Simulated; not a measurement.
Problem. All-electron atom: Md in [Rn] 5f13 7s2. Calculated with a radial shooting solver on a logarithmic mesh with Libxc functionals: Dirac Kohn-Sham, SOGGA, spin-unpolarised, spherical densities, finite nucleus; open shells fill j = l - 1/2 first; Fermi nuclear charge, rms radius 5.89 fm (estimated from 0.836 A^(1/3) + 0.57 fm). Some entries of the table are withheld. Estimate them.

orbital,occ.,eigenvalue (hartree),<r> (bohr),r(max) (bohr)
1s1/2,2,-5355.054,0.01182,0.006781
2s1/2,2,-1037.479,0.04867,0.04185
2p1/2,2,-1005.494,(1),0.02891
2p3/2,4,-779.2958,(2),0.03910
3s1/2,2,-269.3306,0.1274,(3)
3p1/2,2,-254.2857,0.1188,(4)
3p3/2,4,-200.9110,0.1395,(5)
3d3/2,4,-177.1927,0.1196,0.09855
3d5/2,6,-167.0147,0.1255,0.1037
4s1/2,2,-72.07878,0.2746,0.2634
4p1/2,2,-65.02087,0.2713,0.2583
4p3/2,4,-50.46384,0.3104,0.2960
4d3/2,4,-39.31622,0.3038,0.2824
4d5/2,6,-36.74647,0.3149,0.2927
4f5/2,6,-22.05042,0.2971,0.2437
4f7/2,8,-21.33226,0.3024,0.2481
5s1/2,2,-16.56737,0.5567,0.5345
5p1/2,2,-13.62295,0.5724,0.5444
5p3/2,4,-9.81446,0.6547,0.6191
5d3/2,4,-5.50434,0.7142,0.6538
5d5/2,6,-4.94348,0.7423,0.6771
6s1/2,2,-2.25192,1.233,1.121
6p1/2,2,-1.37556,1.375,1.213
6p3/2,4,-0.80486,1.675,1.440
5f5/2,6,-0.23394,1.071,0.7974
5f7/2,7,-0.15539,1.121,0.8150
7s1/2,2,-0.14768,3.804,3.163

Solution. 
(1) 2p1/2 <r> (bohr): 0.03878
(2) 2p3/2 <r> (bohr): 0.05031
(3) 3s1/2 r(max) (bohr): 0.1189
(4) 3p1/2 r(max) (bohr): 0.1092
(5) 3p3/2 r(max) (bohr): 0.1292

Timing: the run behind this took 0.29 s on one thread of Intel Xeon Platinum 8488C. The host was shared, so the time is rough.
